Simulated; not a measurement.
No IV, configuration [Rn] 5f13. Calculated with a radial shooting solver on a logarithmic mesh with Libxc functionals: non-relativistic Kohn-Sham, PBE, spin-unpolarised, spherical densities, point nucleus; relativity is left out, which matters for an element this heavy.

Unscreened Slater integrals over Kohn-Sham orbitals (cm^-1).

F0(5f,5f): 211910
F2(5f,5f): 106210
F4(5f,5f): 69846
F6(5f,5f): 51497
F0(5f,6p): 144840
F2(5f,6p): 55886
G2(5f,6p): 28005
G4(5f,6p): 21817
F0(5f,6s): 157320
G3(5f,6s): 31469
F0(5f,5d): 237450
F2(5f,5d): 117990
F4(5f,5d): 77822
G1(5f,5d): 144940
G3(5f,5d): 90410
G5(5f,5d): 64827
F0(6p,6p): 122550
F2(6p,6p): 67425
F0(6p,6s): 128780
G1(6p,6s): 89121
F0(6p,5d): 151130
F2(6p,5d): 45488
G1(6p,5d): 10950
G3(6p,5d): 11004
F0(6s,6s): 136380
F0(6s,5d): 165540
G2(6s,5d): 15657
F0(5d,5d): 274100
F2(5d,5d): 145130
F4(5d,5d): 99221

Derived for the open shells (J is the average intra-shell exchange parameter used in DFT+U). 5f: F4/F2 = 0.658, F6/F2 = 0.485, J = (286 F2 + 195 F4 + 250 F6)/6435 = 8838 cm^-1.

The run behind this took 0.13 s (wall time) on one thread (processor not recorded).
